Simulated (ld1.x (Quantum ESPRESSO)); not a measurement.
**Building the TM potential for As (Z = 33) (PBEsol, fully relativistic).**

```json
{
  "Element": "arsenic (As)",
  "Generator": "ld1.x (Quantum ESPRESSO) 7.5",
  "Type": "norm-conserving Troullier–Martins (Kleinman–Bylander form)",
  "Functional": "PBEsol",
  "Relativity": "fully relativistic",
  "Frozen core": "[Ne]",
  "Valence charge": "23",
  "Reference configuration": "3s2 3p6 3d10 4s1 4p4",
  "Partial waves": "3p (bound): rc 0.60 bohr; 3d (bound): rc 1.15 bohr; 3s (bound): rc 0.85 bohr",
  "Local potential": "the s channel",
  "Core correction": "Bessel-smoothed model core, default radius (core density twice the valence density)"
}
```

Open shells are filled in proportion to 2j + 1 (rel_dist='average').

Occupied shells without a wave of their own: 4p, 4s. They enter only through the test configuration that unscreens the potential, and ld1.x also counts them in the model core charge.

All-electron outer shells of the reference configuration (PBEsol, scalar-relativistic, ld1.x):

```json
{"shell": "2s", "level (eV)": "-1487.22", "outermost node (bohr)": "0.06", "outermost maximum (bohr)": "0.17"}
{"shell": "2p", "level (eV)": "-1304.66", "outermost node (bohr)": "–", "outermost maximum (bohr)": "0.14"}
{"shell": "3s", "level (eV)": "-191.61", "outermost node (bohr)": "0.25", "outermost maximum (bohr)": "0.52"}
{"shell": "3p", "level (eV)": "-135.16", "outermost node (bohr)": "0.22", "outermost maximum (bohr)": "0.52"}
{"shell": "3d", "level (eV)": "-42.29", "outermost node (bohr)": "–", "outermost maximum (bohr)": "0.47"}
{"shell": "4s", "level (eV)": "-15.38", "outermost node (bohr)": "0.73", "outermost maximum (bohr)": "1.61"}
{"shell": "4p", "level (eV)": "-5.84", "outermost node (bohr)": "0.78", "outermost maximum (bohr)": "1.95"}
```

Results:

| Property | Result |
| --- | --- |
| Largest excitation error | -5028 meV (all-electron minus pseudo) for 3s2 3p6 3d10 4s1 4p0, out of 7 test configurations |

A Bessel basis up to 400 Ry misses an occupied level by 0.07 Ry, so cutoffs and ghosts were not judged. The potential misses its own reference levels by up to 1.3 eV, so it is not fit for use. ld1.x takes every shell without a wave as core, so the model core holds the 4p, 4s electrons as well and exchange and correlation see them twice. This cancels in the reference configuration, but the file is broken for other ones, and its errors say nothing about a proper core correction.

Generation and tests took about 1.6 s on one core of a shared server CPU.
